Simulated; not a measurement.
Frontier orbitals of C$_{2}$H$_{5}$GaGe (`C#[C][GeH2][GaH2]`).

```xyz
9

C    -0.198   -2.318   -0.925
C    -0.296   -1.414   -0.131
Ge   -0.385    0.109    1.017
Ga    0.609    1.870   -0.364
H    -0.121   -3.129   -1.612
H    -1.864    0.314    1.385
H     0.391   -0.243    2.298
H     2.162    2.102   -0.336
H    -0.298    2.708   -1.333
```

Total charge 0; spin multiplicity 1. Correlated methods include outer-core shells of Ga, Ge, which these sets cover unevenly. Scalar relativity is left out up to krypton. All single points use the PBE0-D4/def2-TZVP geometry. Basis def2-TZVPP.

Orbital energies of one run (eV). Highest occupied ones, from the top: -6.54, -7.13, -7.80, -7.81, -9.03, -9.79, -11.40, -13.44, -15.05, -19.45, -20.54, -20.59, -20.71, -20.75. Empty: -2.73, -0.54, -0.48, 0.18, 0.96, 1.04.

Problem. Which functional gave them?
A. ωB97X-V
B. r2SCAN
C. B3LYP
D. CAM-B3LYP

Solution. B. HOMO energies: r2SCAN -6.54, B3LYP -7.15, ωB97X-V -9.53, CAM-B3LYP -8.58 eV.

B3LYP here is the variant with VWN-RPA as its local correlation; programs differ in this.

Wall-clock times of runs on this molecule (9 atoms): PBE0-D4/def2-TZVPP single point, 2.7 s; wB97X-V/def2-TZVPP single point, 7 s; PBE0-D4/def2-TZVP relaxation, 83 s; PBE0-D4/def2-TZVP vibrational analysis, 2 min. They ran on 4 threads of Arm Neoverse V2. The hosts were shared, and the program was a development build.
